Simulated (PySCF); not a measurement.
PySCF input file for disulfane (H2S2), SMILES SS, PBE/def2-TZVPD. Coordinates come from a PBE0-D3(BJ)/def2-TZVP optimisation.

```python
import numpy as np
from pyscf import gto, scf, dft, lo
from pyscf.data import radii
from pyscf.prop.polarizability import rks as pol

mol = gto.M(
    atom='''
    S     1.02066955    0.06784490    0.05513397
    S    -1.02066955   -0.06784484    0.05513403
    H     1.28460162   -0.86248968   -0.88214358
    H    -1.28460162    0.86248882   -0.88214443
    ''',
    basis='def2-TZVPD',
    charge=0,
    spin=0,
    symmetry=True,
    max_memory=1600,
    verbose=4,
)
mf = dft.RKS(mol, xc='pbe').density_fit(auxbasis='def2-universal-jkfit')
mf.grids.level = 3
mf.conv_tol = 1e-10
mf.max_cycle = 100
mf.kernel()
mf.analyze()

# [left out here: the lines that compute and print the populations, bond orders and multipoles]
```

Log of the run:

```
PySCF version 2.14.0

[INPUT] verbose = 4
[INPUT] num. atoms = 4
[INPUT] num. electrons = 34
[INPUT] charge = 0
[INPUT] spin (= nelec alpha-beta = 2S) = 0
[INPUT] symmetry True subgroup None
[INPUT] Mole.unit = angstrom
[INPUT] Symbol           X                Y                Z      unit          X                Y                Z       unit  Magmom
[INPUT]  1 S      1.020669550000   0.067844900000   0.055133970000 AA    1.928785913183   0.128208279949   0.104188103460 Bohr   0.0
[INPUT]  2 S     -1.020669550000  -0.067844840000   0.055134030000 AA   -1.928785913183  -0.128208166565   0.104188216844 Bohr   0.0
[INPUT]  3 H      1.284601620000  -0.862489680000  -0.882143580000 AA    2.427545240973  -1.629869280464  -1.667009768743 Bohr   0.0
[INPUT]  4 H     -1.284601620000   0.862488820000  -0.882144430000 AA   -2.427545240973   1.629867655299  -1.667011375011 Bohr   0.0

nuclear repulsion = 85.4440483170416
point group symmetry = C2
symmetry origin: [ 0.00000000e+00  5.55801801e-09 -5.55801810e-10]
symmetry axis x: [ 1.00000000e+00 -4.90973432e-11  3.20348907e-09]
symmetry axis y: [ 4.90996433e-11  1.00000000e+00 -7.17998786e-07]
symmetry axis z: [-3.20348903e-09  7.17998786e-07  1.00000000e+00]
num. orbitals of irrep A = 55
num. orbitals of irrep B = 55
number of shells = 42
number of NR pGTOs = 166
number of NR cGTOs = 110
basis = def2-TZVPD
ecp = {}


[settings echo left out]
init E= -797.364682993789
HOMO (A) = -0.271219221595373  LUMO (B) = -0.102931199757506  gap/eV = 4.57935
cycle= 1 E= -797.260161928277  delta_E= 0.105  |g|= 0.178  |ddm|= 1.52
HOMO (A) = -0.205661978835739  LUMO (B) = -0.0530908815807649  gap/eV = 4.15167
cycle= 2 E= -797.255572152433  delta_E= 0.00459  |g|= 0.206  |ddm|= 0.409
HOMO (A) = -0.233410557114208  LUMO (B) = -0.0771134564345175  gap/eV = 4.25306
cycle= 3 E= -797.269116445079  delta_E= -0.0135  |g|= 0.0507  |ddm|= 0.246
HOMO (A) = -0.234143078781138  LUMO (B) = -0.07711896358704  gap/eV = 4.27284
cycle= 4 E= -797.269632309492  delta_E= -0.000516  |g|= 0.0143  |ddm|= 0.0429
HOMO (A) = -0.233535862621164  LUMO (B) = -0.0764767678869944  gap/eV = 4.27380
cycle= 5 E= -797.269688300355  delta_E= -5.6e-05  |g|= 0.000763  |ddm|= 0.0132
HOMO (A) = -0.233594327011186  LUMO (B) = -0.0764869742066594  gap/eV = 4.27511
cycle= 6 E= -797.269688428138  delta_E= -1.28e-07  |g|= 0.000281  |ddm|= 0.000891
HOMO (A) = -0.23359276946795  LUMO (B) = -0.0764950697611013  gap/eV = 4.27485
cycle= 7 E= -797.269688452414  delta_E= -2.43e-08  |g|= 3.72e-05  |ddm|= 0.000277
HOMO (A) = -0.233593675090361  LUMO (B) = -0.0764967428339389  gap/eV = 4.27483
cycle= 8 E= -797.26968845277  delta_E= -3.55e-10  |g|= 1.44e-05  |ddm|= 3.86e-05
HOMO (A) = -0.23359282368461  LUMO (B) = -0.0764962573574373  gap/eV = 4.27482
cycle= 9 E= -797.269688452831  delta_E= -6.16e-11  |g|= 3.05e-06  |ddm|= 1.29e-05
HOMO (A) = -0.233593284059491  LUMO (B) = -0.076496499707762  gap/eV = 4.27482
Extra cycle  E= -797.269688452826  delta_E= 5e-12  |g|= 3.92e-06  |ddm|= 5.75e-06
converged SCF energy = -797.269688452826
**** SCF Summaries ****
Total Energy =                        -797.269688452826244
Nuclear Repulsion Energy =              85.444048317041648
One-electron Energy =                -1271.188801374239802
Two-electron Energy =                  388.475064604371937
Two-electron Coulomb Energy =          440.232355466446961
DFT Exchange-Correlation Energy =      -51.757290862075045
HOMO-LUMO gap [eV] =                     4.274821241495606
Wave-function symmetry = A
occupancy for each irrep:      A    B
                               9    8
**** MO energy ****
MO #1 (A #1), energy= -88.0763787554116 occ= 2
MO #2 (B #1), energy= -88.0763781963614 occ= 2
MO #3 (A #2), energy= -7.70118225094448 occ= 2
MO #4 (B #2), energy= -7.70113867177377 occ= 2
MO #5 (A #3), energy= -5.72426053360068 occ= 2
MO #6 (B #3), energy= -5.72402389506256 occ= 2
MO #7 (A #4), energy= -5.71929366184759 occ= 2
MO #8 (B #4), energy= -5.71925167052828 occ= 2
MO #9 (B #5), energy= -5.71190578295147 occ= 2
MO #10 (A #5), energy= -5.71190556741316 occ= 2
MO #11 (A #6), energy= -0.743967633537725 occ= 2
MO #12 (B #6), energy= -0.612584535572264 occ= 2
MO #13 (A #7), energy= -0.419272169947906 occ= 2
MO #14 (B #7), energy= -0.370971658267287 occ= 2
MO #15 (A #8), energy= -0.328212170497704 occ= 2
MO #16 (B #8), energy= -0.234388982128436 occ= 2
MO #17 (A #9), energy= -0.233593284059491 occ= 2
MO #18 (B #9), energy= -0.076496499707762 occ= 0
MO #19 (A #10), energy= -0.0348030650278659 occ= 0
MO #20 (B #10), energy= -0.0193962087254178 occ= 0
MO #21 (A #11), energy= 0.0269783673029512 occ= 0
MO #22 (B #11), energy= 0.0288556647672414 occ= 0
MO #23 (A #12), energy= 0.0310021612420903 occ= 0
MO #24 (B #12), energy= 0.032171363084558 occ= 0
MO #25 (A #13), energy= 0.0572164208426641 occ= 0
MO #26 (B #13), energy= 0.0577704998671535 occ= 0
MO #27 (A #14), energy= 0.0695001915551608 occ= 0
MO #28 (A #15), energy= 0.0712405378683622 occ= 0
MO #29 (B #14), energy= 0.106310724733984 occ= 0
MO #30 (A #16), energy= 0.122110924100305 occ= 0
MO #31 (B #15), energy= 0.13146652078288 occ= 0
MO #32 (A #17), energy= 0.155520841698976 occ= 0
MO #33 (B #16), energy= 0.157839096652953 occ= 0
MO #34 (B #17), energy= 0.195752432017905 occ= 0
MO #35 (B #18), energy= 0.200827771751225 occ= 0
MO #36 (A #18), energy= 0.203598671601782 occ= 0
MO #37 (B #19), energy= 0.21850153131322 occ= 0
MO #38 (A #19), energy= 0.228861028804356 occ= 0
MO #39 (B #20), energy= 0.238959348232882 occ= 0
MO #40 (A #20), energy= 0.24121443075769 occ= 0
MO #41 (B #21), energy= 0.25768200352487 occ= 0
MO #42 (A #21), energy= 0.257763272548645 occ= 0
MO #43 (A #22), energy= 0.297668432769203 occ= 0
MO #44 (B #22), energy= 0.306351396352657 occ= 0
MO #45 (A #23), energy= 0.346116808809544 occ= 0
MO #46 (B #23), energy= 0.365971405168459 occ= 0
MO #47 (A #24), energy= 0.394574945329476 occ= 0
MO #48 (A #25), energy= 0.405006716507174 occ= 0
MO #49 (A #26), energy= 0.411403269754174 occ= 0
MO #50 (B #24), energy= 0.43317913384562 occ= 0
MO #51 (A #27), energy= 0.44810632035847 occ= 0
MO #52 (B #25), energy= 0.455669280242906 occ= 0
MO #53 (B #26), energy= 0.461493306356163 occ= 0
MO #54 (A #28), energy= 0.505844162215183 occ= 0
MO #55 (B #27), energy= 0.514974697155296 occ= 0
MO #56 (B #28), energy= 0.554132481961008 occ= 0
MO #57 (A #29), energy= 0.556012677729839 occ= 0
MO #58 (B #29), energy= 0.560308558690053 occ= 0
MO #59 (A #30), energy= 0.624092865348043 occ= 0
MO #60 (B #30), energy= 0.639496259893573 occ= 0
MO #61 (A #31), energy= 0.669062884814853 occ= 0
MO #62 (B #31), energy= 0.737978166635379 occ= 0
MO #63 (A #32), energy= 0.899507105540597 occ= 0
MO #64 (B #32), energy= 1.06962192370725 occ= 0
MO #65 (B #33), energy= 1.31697411867576 occ= 0
MO #66 (A #33), energy= 1.32420260845886 occ= 0
MO #67 (A #34), energy= 1.35019308234082 occ= 0
MO #68 (B #34), energy= 1.36179570128887 occ= 0
MO #69 (A #35), energy= 1.40028289797656 occ= 0
MO #70 (B #35), energy= 1.41431603253509 occ= 0
MO #71 (A #36), energy= 1.45284857599088 occ= 0
MO #72 (A #37), energy= 1.49304376958779 occ= 0
MO #73 (B #36), energy= 1.50079914852622 occ= 0
MO #74 (A #38), energy= 1.51692647485294 occ= 0
MO #75 (A #39), energy= 1.52485174432636 occ= 0
MO #76 (B #37), energy= 1.53165748000994 occ= 0
MO #77 (B #38), energy= 1.54294956170269 occ= 0
MO #78 (A #40), energy= 1.5494974040712 occ= 0
MO #79 (B #39), energy= 1.55007142017739 occ= 0
MO #80 (B #40), energy= 1.55939536552838 occ= 0
MO #81 (A #41), energy= 1.5752103894128 occ= 0
MO #82 (A #42), energy= 1.71144317989853 occ= 0
MO #83 (B #41), energy= 1.71701672886461 occ= 0
MO #84 (B #42), energy= 1.77984273159272 occ= 0
MO #85 (B #43), energy= 1.80375580230982 occ= 0
MO #86 (B #44), energy= 1.83924450150598 occ= 0
MO #87 (A #43), energy= 1.83945444872603 occ= 0
MO #88 (A #44), energy= 1.89844820444695 occ= 0
MO #89 (A #45), energy= 1.93511007346055 occ= 0
MO #90 (B #45), energy= 1.97784377603613 occ= 0
MO #91 (A #46), energy= 2.09011290146408 occ= 0
MO #92 (A #47), energy= 2.10553113776474 occ= 0
MO #93 (B #46), energy= 2.10982956920632 occ= 0
MO #94 (B #47), energy= 2.15650626227245 occ= 0
MO #95 (A #48), energy= 2.21143018797796 occ= 0
MO #96 (B #48), energy= 2.34524016012817 occ= 0
MO #97 (A #49), energy= 2.38820248854864 occ= 0
MO #98 (A #50), energy= 2.63836423916021 occ= 0
MO #99 (B #49), energy= 2.67289038576403 occ= 0
MO #100 (A #51), energy= 2.92030428289166 occ= 0
MO #101 (B #50), energy= 2.92261588733976 occ= 0
MO #102 (B #51), energy= 3.14167470888889 occ= 0
MO #103 (A #52), energy= 8.73489905590247 occ= 0
MO #104 (B #52), energy= 8.74515578899613 occ= 0
MO #105 (A #53), energy= 8.84092209225957 occ= 0
MO #106 (B #53), energy= 8.86072568874883 occ= 0
MO #107 (A #54), energy= 8.98102330860746 occ= 0
MO #108 (B #54), energy= 9.14146863419615 occ= 0
MO #109 (B #55), energy= 18.9373889223758 occ= 0
MO #110 (A #55), energy= 19.0132445421286 occ= 0
 ** Mulliken pop on meta-lowdin orthogonal AOs  **
 ** Mulliken pop  **
pop of  0 S 1s            1.99999
pop of  0 S 2s            1.99961
pop of  0 S 3s            1.75464
pop of  0 S 4s            0.00527
pop of  0 S 5s            0.00052
pop of  0 S 6s            0.00010
pop of  0 S 2px           1.99978
pop of  0 S 2py           1.99986
pop of  0 S 2pz           1.99986
pop of  0 S 3px           1.04440
pop of  0 S 3py           1.61913
pop of  0 S 3pz           1.60691
pop of  0 S 4px           0.00678
pop of  0 S 4py           0.00482
pop of  0 S 4pz           0.00510
pop of  0 S 5px           0.00035
pop of  0 S 5py           0.00030
pop of  0 S 5pz           0.00028
pop of  0 S 6px           0.00042
pop of  0 S 6py           0.00018
pop of  0 S 6pz           0.00018
pop of  0 S 7px           0.00029
pop of  0 S 7py           0.00003
pop of  0 S 7pz           0.00004
pop of  0 S 3dxy          0.00922
pop of  0 S 3dyz          0.00980
pop of  0 S 3dz^2         0.00451
pop of  0 S 3dxz          0.00982
pop of  0 S 3dx2-y2       0.00993
pop of  0 S 4dxy          0.00036
pop of  0 S 4dyz          0.00034
pop of  0 S 4dz^2         0.00024
pop of  0 S 4dxz          0.00042
pop of  0 S 4dx2-y2       0.00037
pop of  0 S 5dxy          0.00049
pop of  0 S 5dyz          0.00015
pop of  0 S 5dz^2         0.00001
pop of  0 S 5dxz          0.00045
pop of  0 S 5dx2-y2       0.00005
pop of  0 S 4f-3          0.00032
pop of  0 S 4f-2          0.00012
pop of  0 S 4f-1          0.00041
pop of  0 S 4f+0          0.00023
pop of  0 S 4f+1          0.00046
pop of  0 S 4f+2          0.00051
pop of  0 S 4f+3          0.00068
pop of  1 S 1s            1.99999
pop of  1 S 2s            1.99961
pop of  1 S 3s            1.75464
pop of  1 S 4s            0.00527
pop of  1 S 5s            0.00052
pop of  1 S 6s            0.00010
pop of  1 S 2px           1.99978
pop of  1 S 2py           1.99986
pop of  1 S 2pz           1.99986
pop of  1 S 3px           1.04440
pop of  1 S 3py           1.61913
pop of  1 S 3pz           1.60691
pop of  1 S 4px           0.00678
pop of  1 S 4py           0.00482
pop of  1 S 4pz           0.00510
pop of  1 S 5px           0.00035
pop of  1 S 5py           0.00030
pop of  1 S 5pz           0.00028
pop of  1 S 6px           0.00042
pop of  1 S 6py           0.00018
pop of  1 S 6pz           0.00018
pop of  1 S 7px           0.00029
pop of  1 S 7py           0.00003
pop of  1 S 7pz           0.00004
pop of  1 S 3dxy          0.00922
pop of  1 S 3dyz          0.00980
pop of  1 S 3dz^2         0.00451
pop of  1 S 3dxz          0.00982
pop of  1 S 3dx2-y2       0.00993
pop of  1 S 4dxy          0.00036
pop of  1 S 4dyz          0.00034
pop of  1 S 4dz^2         0.00024
pop of  1 S 4dxz          0.00042
pop of  1 S 4dx2-y2       0.00037
pop of  1 S 5dxy          0.00049
pop of  1 S 5dyz          0.00015
pop of  1 S 5dz^2         0.00001
pop of  1 S 5dxz          0.00045
pop of  1 S 5dx2-y2       0.00005
pop of  1 S 4f-3          0.00032
pop of  1 S 4f-2          0.00012
pop of  1 S 4f-1          0.00041
pop of  1 S 4f+0          0.00023
pop of  1 S 4f+1          0.00046
pop of  1 S 4f+2          0.00051
pop of  1 S 4f+3          0.00068
pop of  2 H 1s            0.88177
pop of  2 H 2s            0.00881
pop of  2 H 3s            0.00171
pop of  2 H 2px           0.00163
pop of  2 H 2py           0.00277
pop of  2 H 2pz           0.00267
pop of  2 H 3px           0.00116
pop of  2 H 3py           0.00096
pop of  2 H 3pz           0.00079
pop of  3 H 1s            0.88177
pop of  3 H 2s            0.00881
pop of  3 H 3s            0.00171
pop of  3 H 2px           0.00163
pop of  3 H 2py           0.00277
pop of  3 H 2pz           0.00267
pop of  3 H 3px           0.00116
pop of  3 H 3py           0.00096
pop of  3 H 3pz           0.00079
 [note: PySCF takes these on meta-Lowdin orbitals]
 ** Mulliken atomic charges  **
charge of    0S =     -0.09774
charge of    1S =     -0.09774
charge of    2H =      0.09774
charge of    3H =      0.09774
Dipole moment(X, Y, Z, Debye):  0.00000, -0.00000, -1.10160
Mulliken charges [-0.198 -0.198  0.198  0.198] spin [0. 0. 0. 0.]
lowdin charges [ 0.2042  0.2042 -0.2042 -0.2042] spin [0. 0. 0. 0.]
meta_lowdin charges [-0.0977 -0.0977  0.0977  0.0977] spin [0. 0. 0. 0.]
IAO charges [-0.1005 -0.1005  0.1005  0.1005] spin [0. 0. 0. 0.]
bond order S1-S2: Mayer 1.188, Wiberg (Lowdin) 2.396
bond order S1-H3: Mayer 0.910, Wiberg (Lowdin) 1.405
bond order S2-H3: Mayer 0.029, Wiberg (Lowdin) 0.250
bond order S1-H4: Mayer 0.029, Wiberg (Lowdin) 0.250
bond order S2-H4: Mayer 0.910, Wiberg (Lowdin) 1.405
dipole / D [ 0.     -0.     -1.1016] traceless quadrupole (Buckingham) / D A [[ 1.2749 -2.7778  0.    ]
 [-2.7778 -0.6924  0.    ]
 [ 0.      0.     -0.5825]]
ESP charges [-0.1412 -0.1412  0.1412  0.1412]
Isotropic polarizability 45.8599163125
Polarizability anisotropy 18.8195530941
```

The calculation finished and met its thresholds.

Cost: very roughly 13 core-seconds.
